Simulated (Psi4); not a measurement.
Psi4 was given this input:
```
memory 2 GB

molecule mol {
0 1
  Si    0.028634   -0.016278    0.491067
  Cl   -1.241581   -1.436795   -0.148817
  Cl   -0.640098    1.792321   -0.076853
  Cl    1.851449   -0.338342   -0.292763
  H     0.113031   -0.064254    1.938435
}

set basis def2-sv(p)
set reference rhf
set freeze_core true

energy('mp2')
print_variables()
```

Question: What total energy does MP2/def2-SV(P) run with Psi4 give?

Answer: -1668.118080 Ha

Question: Estimate the MP2 correlation energy that MP2/def2-SV(P) returns for this input.

Answer: -0.4803 Eh

Question: Give the nuclear repulsion energy at the level MP2/def2-SV(P).

Answer: 342.2102 Eh

Question: Predict the number of basis functions from MP2/def2-SV(P).

Answer: 74
